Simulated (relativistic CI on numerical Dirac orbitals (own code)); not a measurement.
One change at a time: Th⁸¹⁺

Base calculation: Dirac-Coulomb-Breit CI, KLI orbitals optimised for each configuration, a model potential for QED, unscaled Slater integrals.

Configurations in the expansion (outside the closed core 1s2): 2s2 2p5, 2s 2p6, 2s2 2p4 3s, 2s2 2p4 3p, 2p6 3s, 2s2 2p4 3d, 2p6 3p, 2p6 3d, 2s 2p5 3s, 2s 2p5 3p, 2s 2p5 3d, 2s2 2p4 4s, 2s2 2p4 4p, 2s2 2p4 4d, 2s2 2p4 4f, 2s2 2p3 3s2, 2s2 2p3 3s 3p, 2s2 2p4 5s, 2s2 2p3 3s 3d, 2s2 2p4 5p, 2s2 2p3 3p2, 2s2 2p4 5d, 2s2 2p4 5f, 2s2 2p4 5g, 2s 2p5 4s, 2s2 2p3 3p 3d, 2s 2p5 4p, 2s 2p5 4d, 2s 2p4 3s2, 2s 2p5 4f, 2s2 2p3 3d2, 2s 2p4 3s 3p, 2s 2p4 3s 3d, 2s 2p4 3p2, 2s 2p4 3p 3d, 2s 2p5 5s. Levels of other configurations are missing.

Variants: (1) valence Slater integrals scaled by 0.9; (2) QED terms removed; (3) only the first 3 configurations. Shifts of the energy above 2s2 2p5 2P°_3/2, in eV, for the lowest level and the first level of each name with at least 55 % of one term (blank where a level changes its place among those of its configuration and J or its character, or is not in the variant):

| Level | Base | Δ(1) | Δ(2) | Δ(3) |
| --- | --- | --- | --- | --- |
| 2s2 2p5 2P°_3/2 | 0.0 | 0.0 | 0.0 | 0.0 |
| 2s2 2p5 2P°_1/2 | 3514.5 | +0.2 | -0.9 | -0.8 |
| 2s 2p6 2S_1/2 | 4175.7 | +0.2 | +34.3 | 0.0 |
| 2s2 2p4 3s 4P_5/2 | 12506.9 | +1.4 | -4.3 | -0.3 |
| 2s2 2p4 3s 2P_3/2 | 12521.6 | +0.1 | -4.3 | -0.3 |
| 2s2 2p4 3s 2S_1/2 | 12595.4 | -5.6 | -4.3 | +1.4 |
| 2s2 2p4 3p 2P°_1/2 | 12779.7 | -4.3 | +5.8 |  |
| 2s2 2p4 3p 4D°_7/2 | 13695.5 | +1.6 | +5.3 |  |
| 2s2 2p4 3d 2D_3/2 | 13969.5 | -5.3 | +7.7 |  |
| 2s2 2p4 3d 4F_9/2 | 14103.2 | +1.9 | +7.2 |  |
| 2s2 2p4 3d 2P_1/2 | 14122.2 | +0.4 | +7.2 |  |
| 2s2 2p4 3s 4P_3/2 | 16042.8 | +3.1 | -5.0 | -0.3 |
| 2s2 2p4 3s 2P_1/2 | 16055.5 | +1.8 | -5.1 | -0.5 |
| 2s2 2p4 3s 2D_5/2 | 16061.6 | -0.4 | -5.1 | -0.6 |

At this charge energies of transitions that change n are usually good to better than 1 %, and those within a shell (Δn = 0) to a few per cent.

Ionisation energy from the two ground configurations alone: base 24471.8 eV; QED terms removed 24479.4 eV. The NIST ASD value (theoretical) is 24480 eV.

LS names give the leading component of a level, which can be under half, so a name can repeat, a term be missing and a line seem to break the LS rules.

Time and hardware: 4 timed runs behind this took 0.06 to 2.5 s of wall time each, on one thread (processor not recorded).
